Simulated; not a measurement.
Lr LVIII, 46 electrons, occupied as [Kr] 4d10. Method: scalar-relativistic Kohn-Sham, r2SCAN, spin-polarised, spherical densities, finite nucleus; meta-GGA in the generalised Kohn-Sham scheme; Fermi nuclear charge, rms radius 5.95 fm (estimated from 0.836 A^(1/3) + 0.57 fm); computed with a radial shooting solver on a logarithmic mesh with Libxc functionals.

Normalised radial functions P(r) = r R(r), r in bohr:

```
   r/bohr * 4p (the largest magnitude, 2.29, reaches the edge; | marks zero)
 0.001124                             *
 0.001429                             *
 0.001802                             |*
  0.00229                             |*
 0.002911                             |*
 0.003672                             | *
 0.004668                             | *
 0.005934                             |  *
 0.007483                             |   *
 0.009513                             |     *
  0.01209                             |       *
  0.01525                             |         *
  0.01939                             |          *
  0.02465                             |           *
  0.03108                             |          *
  0.03951                             |       *
  0.05023                             |*
  0.06335                      *      |
  0.08053              *              |
   0.1024             *               |
   0.1301                    *        |
   0.1641                             |    *
   0.2086                             |                    *
   0.2652                             |                          *
   0.3345                             |                     *
   0.4252                             |          *
   0.5406                             |   *
   0.6817                             |*
   0.8667                             *
```

4p: eigenvalue -4233.3 eV, 2 radial nodes at r = 0.0518, 0.152 bohr, <r> = 0.270 bohr, 90 % of the charge inside 0.386 bohr.

Time and hardware: the calculation behind this needed 0.19 s of wall time on one thread (processor not recorded).
